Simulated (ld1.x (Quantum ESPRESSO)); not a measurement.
## Configuration tests for Np (Z = 93) (ultrasoft)

Np (Z = 93), ultrasoft, made with ld1.x (Quantum ESPRESSO) 7.5 (PBE, scalar-relativistic). Core [Xe] 4f14 5d10, reference 5f4 6s2 6p6 6d1 7s2 7p0. Waves: 6s (bound): rcut 1.80, rcutus 2.50 bohr; 7s (bound): rcut 1.80, rcutus 2.50 bohr; 6p (bound): rcut 2.30, rcutus 2.85 bohr; 7p (bound, empty): rcut 2.30, rcutus 2.85 bohr; 6d (bound): rcut 2.45, rcutus 3.00 bohr; 6d channel at 3.45 Ry: rcut 2.45, rcutus 3.00 bohr; 5f (bound): rcut 1.05, rcutus 1.15 bohr; 5f channel at 0.8 Ry: rcut 1.05, rcutus 1.15 bohr. Local part: all-electron potential smoothed inside 1.60 bohr (lloc = -1). Core correction: Bessel-smoothed model core, default radius (core density twice the valence density). Augmentation charge: PSQ, radius 0.95 bohr.

Energies are relative to the spin-unpolarised reference configuration 5f4 6s2 6p6 6d1 7s2 7p0; without spin polarisation the order of configurations can differ from experiment. Not all tests gave a result: test run stopped at test 7 of 7 (negative rho).

Its overlap operator is not positive definite in a basis up to 400 Ry (lowest eigenvalue p -0.19), so the file is unfit for use: the generalised eigenproblem breaks down once the basis is large enough, and its test numbers describe a broken file.

| valence configuration | charge | ΔE all-electron (eV) | error AE − PS (meV) |
| --- | --- | --- | --- |
| 5f4 6s2 6p6 6d1 7s1 7p0 | +1 | 6.817 | -4.7 |
| 5f4 6s2 6p6 6d1 7s0 7p0 | +2 | 19.071 | -13 |
| 5f4 6s2 6p6 6d0 7s0 7p0 | +3 | 37.419 | -0.2 |
| 5f4 6s2 6p6 6d1 7s0 7p1 | +1 | 10.936 | +2.2 |
| 5f4 6s2 6p6 6d1 7s0 7p2 | 0 | 6.756 | -1.4 |
| 5f4 6s2 6p6 6d1 7s1.5 7p0 | +0.5 | 2.765 | -1.9 |

Levels in the configuration 5f4 6s2 6p6 6d1 7s0 7p2:

```csv
level,all-electron (eV),pseudo (eV)
5f,-7.000,-6.861
6s,-52.754,-52.685
6p,-26.751,-26.672
6d,-4.340,-4.311
7p,-2.344,-2.339
```

Note: ghost state, extra bound levels that the all-electron valence spectrum of the same l lacks: s at -67.9 eV (p not tested). A true bound ghost makes a file unfit for plane-wave use.

The run behind this took 2.6 s of wall time on one thread (processor not recorded).
